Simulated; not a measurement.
The lawrencium ion Lr100+, configuration [He] 2s1 (the NIST ground configuration).

All-electron calculation, non-relativistic Kohn-Sham, TPSS, spin-polarised, spherical densities, point nucleus; open shells are filled with parallel spins first (spin-orbit coupling, left out, can overturn this in heavy ions); meta-GGA in the generalised Kohn-Sham scheme; relativity is left out, which matters for an element this heavy. Program: a radial shooting solver on a logarithmic mesh with Libxc functionals.

Energy parts (Ry):
total: -23660.8756
kinetic: 23660.7605
electron-nucleus: -47530.3033
Hartree: 357.2850
exchange-correlation: -148.6178

Orbitals (lengths in bohr, moments of r in powers of bohr; r(90%) holds 90 % of the orbital's charge):
| orbital | occ. | eigenvalue (Ry) | <r> | r(90%) |
|---|---|---|---|---|
| 1s up | 1 | -10395.73 | 0.01462 | 0.0260 |
| 1s down | 1 | -10393.66 | 0.01462 | 0.0260 |
| 2s up | 1 | -2560.116 | 0.05895 | 0.0897 |

The highest occupied level is 2s up at -34832 eV. Virial ratio -V/T = 2.00000. The density falls to 0.001 e/bohr^3 at r = 0.22 bohr. The electron density at the nucleus is 7.332e+05 e/bohr^3. The spin density at the nucleus is 42354 e/bohr^3 (1s 99, 2s 42255). Spin moment in Bohr magnetons: 1.

Empty levels of this run are not shown, since the potential may be unsettled where no density lies.

Run time: the calculation behind this took 0.07 s on one thread (processor not recorded).
